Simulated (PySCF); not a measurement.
Computed shifts of a molecule C4H3NO, HF/pcSseg-1 (PySCF), GIAO, gas phase, equivalent atoms averaged, in ppm (number of nuclei): ¹⁵N: 339.7 (1). ¹³C: 150.0 (1), 136.1 (1), 116.8 (1), 75.1 (1). ¹H: 6.98 (1), 5.29 (2). References: ¹⁵N against NH3 (σ = 267.3 ppm); ¹³C against TMS (σ = 192.6 ppm); ¹⁷O against H2O (σ = 333.0 ppm); ¹H against TMS (σ = 31.99 ppm), references at their B3LYP-D3(BJ)/def2-TZVP geometries, non-relativistic. The structure is a stationary point at B3LYP-D3(BJ)/def2-SVP. One conformer was computed; it need not be the lowest.

**Question.** Which molecule gave these data?
A) C#CC1=NCO1
B) C#C/C=N/C=O
C) O=C1C=CN=C1
D) N#CC1=CCO1

**Answer.** D, N#CC1=CCO1
